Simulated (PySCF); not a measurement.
Species: CH8GeSSi.
Atom-mapped SMILES: `[SH:1][SiH2:2][CH2:3][GeH3:4]` (hydrogens: H5 on S1; H6, H7 on Si2; H8, H9 on C3; H10, H11, H12 on Ge4)

All values: CAM-B3LYP/def2-SVPD (PySCF, non-relativistic), on one gas-phase PBE0-D3(BJ)/def2-SVP geometry that isn't relaxed in the solvent. The solvent is an IEF-PCM continuum (cavity from Bondi-type radii × 1.2), and excitations are vertical TDDFT with non-equilibrium linear response and a frozen core. Only the electrostatic response of the medium enters. Spin–orbit coupling is left out although an atom past zinc is present.

Gas-phase singlets (H = HOMO, L = LUMO):

```json
{"state": "S1", "E (eV)": "5.962", "λ (nm)": "208", "f": "0.014", "leading configuration": "H→L 51%"}
{"state": "S2", "E (eV)": "6.317", "λ (nm)": "196", "f": "0.043", "leading configuration": "H→L 40%"}
{"state": "S3", "E (eV)": "7.093", "λ (nm)": "175", "f": "0.025", "leading configuration": "H→L+1 36%"}
{"state": "S4", "E (eV)": "7.546", "λ (nm)": "164", "f": "0.013", "leading configuration": "H→L+4 67%"}
{"state": "S5", "E (eV)": "7.649", "λ (nm)": "162", "f": "0.073", "leading configuration": "H-1→L 42%"}
```

Question: How does the list change in acetonitrile (ε = 35.69)?

Answer: 
| state | E (eV) | λ (nm) | f | leading configuration | change by rank (eV) |
| --- | --- | --- | --- | --- | --- |
| S1 | 6.227 | 199 | 0.020 | H→L+1 43% | +0.265 |
| S2 | 6.380 | 194 | 0.069 | H→L 65% | +0.063 |
| S3 | 7.295 | 170 | 0.040 | H→L+1 31% | +0.202 |
| S4 | 7.662 | 162 | 0.132 | H→L+4 45% | +0.116 |
| S5 | 7.743 | 160 | 0.161 | H→L+5 51% | +0.094 |

Question: How do the frontier levels move from gas to acetonitrile?

Answer: 
```csv
orbital,gas (eV),solvent (eV),change (eV),"Löwdin shares, gas","Löwdin shares, solvent"
LUMO+2,1.38,1.56,+0.18,"S1 22 %, Ge4 21 %, C3 10 %, H5 8 %","S1 36 %, Ge4 13 %, Si2 12 %, C3 7 %"
LUMO+1,0.75,1.01,+0.26,"Ge4 36 %, Si2 11 %, S1 11 %, H12 7 %","Ge4 26 %, S1 19 %, Si2 16 %, H5 6 %"
LUMO,0.69,0.85,+0.16,"S1 37 %, Si2 17 %, H5 12 %, Ge4 8 %","S1 35 %, Ge4 18 %, Si2 14 %, H12 7 %"
HOMO,-8.67,-8.67,0.00,"S1 72 %, Si2 9 %, C3 6 %, H5 6 %","S1 69 %, Si2 9 %, C3 8 %, H5 6 %"
HOMO-1,-10.05,-9.92,+0.13,"S1 40 %, C3 19 %, Ge4 13 %, Si2 13 %","S1 37 %, C3 21 %, Ge4 14 %, Si2 12 %"
HOMO-2,-10.61,-10.37,+0.24,"Ge4 25 %, C3 20 %, H12 14 %, H10 9 %","Ge4 25 %, C3 21 %, H12 13 %, H10 9 %"
HOMO-3,-10.88,-10.65,+0.23,"Ge4 39 %, H11 25 %, H10 21 %, C3 8 %","Ge4 38 %, H11 24 %, H10 21 %, C3 8 %"
```

The HOMO–LUMO gap goes from 9.36 to 9.51 eV. Rows go by rank; for LUMO, LUMO+1 and LUMO+2 the atom shares or the degeneracy differ between the runs, so the row needn't follow one orbital.

The values belong to the conformer `[SH:1][SiH2:2][CH2:3][GeH3:4]`: S1–Si2–C3–Ge4 -173°, H–S1–Si2–C3 -64°.

Of two timed runs behind this (TDDFT CAM-B3LYP/def2-SVPD; inputs of 12 atoms), the shorter took 40 s of wall time and the longer 99 s, on one thread of Arm Neoverse N1. The hosts were shared with other jobs, which can slow a run.
